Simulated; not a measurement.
`N=[CH][Al]([F])[SH]` + NH₃ → `[NH2][Al]([F])[SH]` + `C=N`  (ligand exchange at the Al–C bond)

Program: an electronic-structure code. Geometries: PBE0-D4/def2-TZVP. ΔE: electronic, gas phase. CCSD(T)/CBS is the MP2 limit (def2-TZVPP, def2-QZVPP) plus CCSD(T) − MP2 in def2-TZVPP, frozen cores. This one scheme is used for every species. Functionals use def2-TZVPP. Each species was taken in one conformer, which may not be the lowest.

CCSD(T)/CBS gives -92.0 kJ/mol.

(1) Another level gave -97.4 kJ/mol. Which?
A. HF/def2-TZVPP
B. CAM-B3LYP/def2-TZVPP
C. BLYP/def2-TZVPP
D. revPBE/def2-TZVPP

Largest T1 diagnostic among the species: 0.013.

## Answers

(1) B. CAM-B3LYP -97.4, BLYP -90.5, revPBE -83.9, HF/def2-TZVPP -107.7 kJ/mol.

From BLYP to BHLYP (50 % exact exchange), in def2-TZVPP and without D4, ΔE moves by −9.8 kJ/mol. In def2-TZVPP, CCSD(T) changes the Hartree–Fock value by +15.5 kJ/mol (the triples alone add +3.4 kJ/mol) and MP2 changes it by +13.5 kJ/mol. The D4 term adds +3.1 kJ/mol with B3LYP and +1.8 kJ/mol with PBE0; it sums over pairs of atoms, weighted by their polarisabilities, and B3LYP, whose exchange is more repulsive, gets the larger term.

B3LYP here is the variant with VWN-RPA as its local correlation; programs differ in this.

CCSD(T)/CBS has its own doubt, a few kJ/mol and more with outer-core shells, so smaller differences from it don't rank the levels.

Wall-clock times of runs on species here (4 to 8 atoms): PBE0-D4/def2-TZVPP single point (4 runs), 0.46 to 4.3 s each; PBE0-D4/def2-TZVP relaxation (4 runs), 2.4 to 48 s each; MP2/def2-QZVPP single point (2 runs), 15 to 30 s each; PBE0-D4/def2-TZVP vibrational analysis (4 runs), 7.5 s to 3.1 min each. They ran on 2 threads of AMD EPYC 7R13 or Arm Neoverse V1 (where recorded). Some hosts were shared, and the program was a development build.
